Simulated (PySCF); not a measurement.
## Gas-phase XPS of `O=S1(=O)C=C[C@@H](N[SiH3])C1`, computed

Compound: C₄H₉NO₂SSi.
SMILES with atom numbers: `[O:1]=[S:2]1(=[O:3])[CH:4]=[CH:5][C@@H:6]([NH:7][SiH3:8])[CH2:9]1`

Theory: delta-SCF UKS SCAN, pcX-2 on the ionised atom, pcseg-1 elsewhere, spin-free X2C (PySCF 2.14.0). Binding energies are ΔSCF values: E(core-ionised, relaxed orbitals) − E(ground state) at a fixed geometry, referred to the vacuum level.

Task: What binding energy does each computed site have?

Result: 
| atom(s) | environment | level | binding energy (eV) | 2p1/2 (eV) | above the level's lowest (eV) | count |
| --- | --- | --- | --- | --- | --- | --- |
| Si8 | SiH3 silicon | Si 2p3/2 | 107.36 | 107.98 | 0.00 | 1 |
| S2 | sulfonyl sulfur | S 2p3/2 | 173.66 | 174.88 | 0.00 | 1 |
| C4 | alkene CH carbon | C 1s | 291.20 | – | 0.00 | 1 |
| C5 | alkene CH carbon | C 1s | 291.31 | – | +0.11 | 1 |
| C9 | sp3 carbon bound to sulfur | C 1s | 291.41 | – | +0.21 | 1 |
| C6 | sp3 carbon bound to nitrogen | C 1s | 292.66 | – | +1.46 | 1 |
| N7 | silicon-bound nitrogen | N 1s | 405.00 | – | 0.00 | 1 |
| O1 | sulfonyl oxygen | O 1s | 537.33 | – | 0.00 | 1 |
| O3 | sulfonyl oxygen | O 1s | 537.36 | – | +0.03 | 1 |
| Si8 | SiH3 silicon | Si 1s | 1847.21 | – | 0.00 | 1 |
| S2 | sulfonyl sulfur | S 1s | 2482.48 | – | 0.00 | 1 |

The listed C 1s values span 1.46 eV, from C4 (bonded to S, C (double bond) and H) to C6 (bonded to N, 2 C and H). The widest gap between neighbouring values is 1.25 eV, between 291.41 and 292.66 eV. Summing the Pauling electronegativity differences to the bonded atoms, each weighted by its formal bond order, gives -0.32 for the lowest site and +0.14 for the highest; no listed site has a larger sum than the highest. The smallest sum, -0.67, belongs to C9, 0.21 eV above the lowest.

The 2 O 1s values lie within 0.03 eV of each other; Gaussian lines of 0.5 eV full width would blend them into one maximum.

Task: Which effective nuclear charge Zeff reproduces each element's mean 1s value in the hydrogen-like formula E = 13.606 eV × Zeff²?

Result: C (Z = 6): mean 291.6 eV, Zeff = 4.63, Z − Zeff = 1.37; N (Z = 7): mean 405.0 eV, Zeff = 5.46, Z − Zeff = 1.54; O (Z = 8): mean 537.3 eV, Zeff = 6.28, Z − Zeff = 1.72; Si (Z = 14): mean 1847.2 eV, Zeff = 11.65, Z − Zeff = 2.35; S (Z = 16): mean 2482.5 eV, Zeff = 13.51, Z − Zeff = 2.49. Means run over the listed sites, weighted by atom count.

Task: Which photon wavelength matches the C 1s of C4 threshold?

Result: λ = hc/E = 12398.42 eV Å / 291.20 eV = 42.577 Å.

The 2p values add to the ΔSCF energy of one spin-free hole a correction within the shell (spin–orbit coupling, ligand field). 2p1/2 minus 2p3/2 (ligand field included): S 1.23 eV, Si 0.62 eV. Geometry: PBE0-D3(BJ)/def2-SVP, one conformer, isolated molecule.

The PySCF run behind this (18 atoms in its input) took 5.3 min on one thread (processor not recorded).
